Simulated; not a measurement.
`C#C[SiH2]P` + H–F → `F[SiH2]P` + acetylene at 500 K and 1 bar (ligand exchange at the Si–C bond).

Program: an electronic-structure code. Geometries: PBE0-D4/def2-TZVP. ΔE: electronic, gas phase. CCSD(T)/CBS is the MP2 limit (def2-TZVPP, def2-QZVPP) plus CCSD(T) − MP2 in def2-TZVPP, frozen cores. This one scheme is used for every species. One conformer a species, not always the lowest.

| species | CCSD(T)/CBS energy (Eh) | H − E (kJ/mol) | S (J/(mol·K)) |
| --- | --- | --- | --- |
| `C#C[SiH2]P` | -709.06864 | 185.0 | 391.8 |
| H–F | -100.39570 | 39.4 | 188.7 |
| `F[SiH2]P` | -732.27050 | 132.8 | 348.5 |
| `C#C` | -77.22717 | 90.7 | 225.3 |

H − E and S are ideal-gas, rigid-rotor, harmonic terms from PBE0-D4/def2-TZVP, for one conformer and one mirror image of each species. 1 Eh = 2625.50 kJ/mol, R = 8.31446 J/(mol·K).

**Question.** By hand: ΔE, ΔH, ΔS and ΔG.

**Answer.** ΔE = (-732.27050) + (-77.22717) − (-709.06864) − (-100.39570) = -0.03333 Eh = -87.5 kJ/mol. Δ(H − E) = 132.8 + 90.7 − 185.0 − 39.4 = -0.9, so ΔH = -88.4 kJ/mol. ΔS = 348.5 + 225.3 − 391.8 − 188.7 = -6.7 J/(mol·K). ΔG = -88.4 − 500 × (-6.7)/1000 = -85.1 kJ/mol.

**Question.** By hand: the equilibrium constant, and the temperature at which ΔG would vanish if ΔH and ΔS stayed fixed.

**Answer.** log₁₀ K = −ΔG/(RT ln 10) = 8.9. ΔG = 0 at ΔH/ΔS = 13194 K, far beyond where these terms or the molecules hold.

The number of gas molecules stays the same, so ΔS is small and ΔH decides. A doubt of 5 kJ/mol in ΔE shifts log₁₀ K by 0.5 here. Other conformers and mirror images would add mixing entropy, several J/(mol·K) or more a flexible species. These are equilibria of isolated gas molecules and say nothing of rates. Largest T1 diagnostic: 0.014 (customary marks: 0.02 for closed shells, 0.045 for open ones).

Wall-clock times of runs on species here (2 to 9 atoms): PBE0-D4/def2-TZVPP single point (4 runs), 0.15 to 4.2 s each; CCSD(T)/def2-QZVPP single point (2 runs), 0.75 to 10 s each; PBE0-D4/def2-TZVP relaxation (4 runs), 0.76 to 33 s each; CCSD(T)/def2-TZVPP single point (4 runs), 0.25 to 85 s each; MP2/def2-QZVPP single point (2 runs), 12 to 26 s each; PBE0-D4/def2-TZVP vibrational analysis (4 runs), 1.2 s to 2.7 min each. They ran on 2 threads of Arm Neoverse V1 (where recorded). Some hosts were shared, so the times are rough. The program was a development build.
